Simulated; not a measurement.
Problem. All-electron atom: No42+ in [Kr] 4d10 4f14 (the NIST ground configuration). All-electron calculation, scalar-relativistic Kohn-Sham, LB94 model potential, spin-polarised, spherical densities, finite nucleus; Fermi nuclear charge, rms radius 5.9 fm (estimated from 0.836 A^(1/3) + 0.57 fm). Program: a radial shooting solver on a logarithmic mesh with Libxc functionals. Some entries of the table are withheld. Estimate them.

orbital  occ.  eigenvalue (eV)  <r> (bohr)
1s          2        -151978.5     0.01160
2s          2        -30891.74         (1)
2p          6        -24914.62         (2)
3s          2        -9169.103      0.1256
3p          6              (3)      0.1322
3d         10        -6362.556      0.1209
4s          2        -3520.535      0.2673
4p          6        -2985.674      0.2911
4d         10        -2530.493      0.2978
4f         14        -2083.835      0.2818
5s          0        -1818.619      0.4950
5p          0              (4)      0.5373

Solution. 
(1) 2s <r> (bohr): 0.04860
(2) 2p <r> (bohr): 0.04681
(3) 3p eigenvalue (eV): -7545.490
(4) 5p eigenvalue (eV): -1607.909

The calculation behind this needed 0.32 s (wall time) on one thread (processor not recorded).
